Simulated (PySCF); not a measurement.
PySCF was given this input:
```python
from pyscf import gto, scf, dft

mol = gto.M(
    atom='''
C     0.005224   -0.658035    0.811605
C     0.002586    0.670790    0.801108
C    -0.001816   -0.780771   -0.686791
C    -0.004895    0.769811   -0.699039
H     0.010431   -1.406248    1.583546
H     0.004797    1.431119    1.561133
H    -0.890624   -1.244222   -1.112438
H     0.884612   -1.240765   -1.121062
H     0.879713    1.226403   -1.140551
H    -0.895522    1.222946   -1.131927
''',
    basis='6-31g*',
    charge=0,
    spin=0,
    verbose=4,
    symmetry=True,
)

mf = dft.RKS(mol)
mf.xc = 'r2scan'
mf.kernel()
mf.analyze()
```

**Question.** What nuclear repulsion energy does R2SCAN/6-31G* (PySCF) give?

**Answer.** 114.1773 Eh

**Question.** Give the HOMO-LUMO gap at the level R2SCAN/6-31G*.

**Answer.** 6.11 eV

**Question.** What is the computed number of basis functions (R2SCAN/6-31G*)?

**Answer.** 68

**Question.** Predict the dipole moment from R2SCAN/6-31G*.

**Answer.** 0.16 D

**Question.** Predict the HOMO energy from R2SCAN/6-31G*.

**Answer.** -5.98 eV

**Question.** Predict the total energy from R2SCAN/6-31G*.

**Answer.** -155.8621 Eh
